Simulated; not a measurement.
Results of a calculation; reference values are marked as such.
Isoelectronic series with 49 electrons, all held in the configuration [Kr] 4d10 5s2 5p1, which need not be the ground one along the series. Code: a radial shooting solver on a logarithmic mesh with Libxc functionals. Model: scalar-relativistic Kohn-Sham, SCAN, spin-polarised, spherical densities, finite nucleus; open shells are filled with parallel spins first (spin-orbit coupling, left out, can overturn this in heavy ions); meta-GGA in the generalised Kohn-Sham scheme; Fermi nuclear charge, rms radius of each element as measured or else 0.836 A^(1/3) + 0.57 fm. Total energies (hartree) and orbital eigenvalues (eV):

ion    E (hartree)      5p up    5s down
Ce9+    -8841.5591  -131.2847  -151.6398
Gd15+  -11199.1110  -275.8332  -308.1609
Ho18+  -12497.9618  -364.4382  -403.7519
Ta24+  -15345.4506  -573.9902  -629.9663
Os27+  -16898.6677  -694.9457  -760.8965
Au30+  -18541.7242  -826.7624  -904.1099
At36+  -22109.4730  -1123.240  -1228.353
Ra39+  -24040.8779  -1288.097  -1410.156
Pa42+  -26076.9065  -1464.177  -1605.704
Pu45+  -28220.7515  -1651.614  -1815.449
Bk48+  -30480.2091  -1850.542  -2040.121
Fm51+  -32859.0881  -2061.124  -2280.273
Lr54+  -35365.2444  -2283.532  -2536.727
Sg57+  -38007.3041  -2517.950  -2810.417
Mt60+  -40793.5376  -2764.565  -3102.319

Cost: 15 timed runs behind this took 0.29 to 2.8 s of wall time each (median 0.35 s), on one thread (processor not recorded).
